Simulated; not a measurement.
The numbers below are computed, except where a source is named.
Rh26+, 19 electrons, occupied as [Ar] 3d1.

Code: a radial shooting solver on a logarithmic mesh with Libxc functionals. Model: scalar-relativistic Kohn-Sham, XLYP, spin-unpolarised, spherical densities, finite nucleus; Fermi nuclear charge, rms radius 4.4945 fm.

Energy parts (eV):
total: -118216.464
kinetic: 122869.528
electron-nucleus: -261849.556
Hartree: 23505.229
exchange-correlation: -2741.664

Orbitals (lengths in bohr, moments of r in powers of bohr; <r^-3> diverges for s and p1/2):
orbital  occ.  eigenvalue (eV)  <r^-3>
1s          2        -24213.52       -
2s          2        -4493.177       -
2p          6        -4153.620    3285
3s          2        -1566.803       -
3p          6        -1456.864   732.4
3d          1        -1304.718   107.1

The highest occupied level is 3d at -1304.7 eV. The electron density at the nucleus is 1.242e+05 e/bohr^3 (large components only). For comparison, the ionisation energy in NIST's Atomic Spectra Database is 1344 eV (theoretical). In exact Kohn-Sham theory the highest level is minus the ionisation energy, but local and semilocal functionals leave it too shallow, through self-interaction and a potential that decays too fast; potentials with the right tail come closer.

Beside tabulated values, note that spin-unpolarised runs miss the spin-polarisation part of the exchange energy of open shells.

Time and hardware: the calculation behind this needed 0.11 s of wall time on one thread (processor not recorded).
